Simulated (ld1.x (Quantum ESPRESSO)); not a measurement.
## Np (Z = 93): one change to a TM potential, before and after

Np, norm-conserving Troullier–Martins (Kleinman–Bylander form), made with ld1.x (Quantum ESPRESSO) 7.5 (PBE, scalar-relativistic). Core [Xe] 4f14 5d10, reference 5f4 6s2 6p6 6d1 7s0 7p0 (charge +2). Waves: 6p (bound): rc 2.75 bohr; 6d (bound): rc 2.40 bohr; 5f (bound): rc 1.10 bohr; 6s (bound): rc 2.00 bohr. Local part: the s channel. Core correction: none.

All-electron outer shells of the reference configuration (PBE, scalar-relativistic, ld1.x):

```tsv
shell	level (eV)	outermost node (bohr)	outermost maximum (bohr)
5p	-230.65	0.40	0.69
5d	-117.94	0.42	0.78
6s	-63.28	0.76	1.32
6p	-37.26	0.87	1.58
5f	-17.51	0.43	1.02
7s	-15.17	1.69	3.13
6d	-14.31	1.04	2.24
7p	-10.23	2.11	4.08
```

Change: all radii scaled by about 1.21 (s 2.42, p 3.34, d 2.92, f 1.34 bohr).

Cutoffs: the cutoffs (Ry, on a coarse ladder) from which the occupation-weighted sum of valence levels, in a spherical-Bessel basis at the reference potential, stays within 10 and 1 mRy of its value at 400 Ry; they do not see the model core or the augmentation charge, which bear on the density cutoff. Errors are all-electron minus pseudo energies relative to the spin-unpolarised reference configuration.

What does the change do?

The potential gets softer (160 Ry and 180 Ry → 120 Ry and 140 Ry); of the 7 tests that both files solve, the error grows in 6 and shrinks in 1 by more than 15 % and 0.3 meV (median size 215.8 → 384.9 meV); neither file shows a bound ghost at the reference potential, the only one tested. A larger radius leaves more room for a smooth pseudo-wave, so fewer plane waves are needed.

| quantity | base | changed |
| --- | --- | --- |
| cutoff, loose | 160 Ry | 120 Ry |
| cutoff, tight | 180 Ry | 140 Ry |
| loose cutoff by channel (10 mRy a level) | p 10 Ry, d 8 Ry, f 140 Ry, s 35 Ry | p 10 Ry, d 8 Ry, f 110 Ry, s 15 Ry |
| bound ghosts | none | none |
| error for 5f4 6s2 6p6 6d1 7s2 7p0, meV [ΔE -19.07 eV] | +1062 | +4292 |
| error for 5f4 6s2 6p6 6d1 7s1 7p0, meV [ΔE -12.25 eV] | +685 | +2701 |
| error for 5f4 6s2 6p6 6d0 7s0 7p0, meV [ΔE 18.35 eV] | -11 | -6.2 |
| error for 5f4 6s2 6p6 6d1 7s0 7p2, meV [ΔE -12.31 eV] | +166 | +385 |
| error for 5f3 6s2 6p6 6d0 7s0 7p0, meV [ΔE 52.55 eV] | +216 | +342 |
| error for 5f4 6s2 6p6 6d0 7s2 7p0, meV [ΔE -13.69 eV] | +1439 | +5507 |
| error for 5f4 6s2 6p6 6d1 7s0 7p1, meV [ΔE -8.13 eV] | +125 | +289 |

Changed file: These tests converged, but a pseudo level misses the all-electron one widely, so the file describes the atom poorly there or has found another state: 5f4 6s2 6p6 6d1 7s2 7p0: 5f by 2.2 eV; 5f4 6s2 6p6 6d1 7s1 7p0: 7s by 2.1 eV; 5f4 6s2 6p6 6d0 7s0 7p0: empty 7s by 4.3 eV; 5f3 6s2 6p6 6d0 7s0 7p0: empty 7s by 6.2 eV (a node warning on the way); 5f4 6s2 6p6 6d0 7s2 7p0: 5f by 2.8 eV; 5f4 6s2 6p6 6d1 7s0 7p1: empty 7s by 2.8 eV.

Run times: of two timed runs behind this, the shorter needed 2.6 s of wall time and the longer 2.7 s, on one thread (processor not recorded).
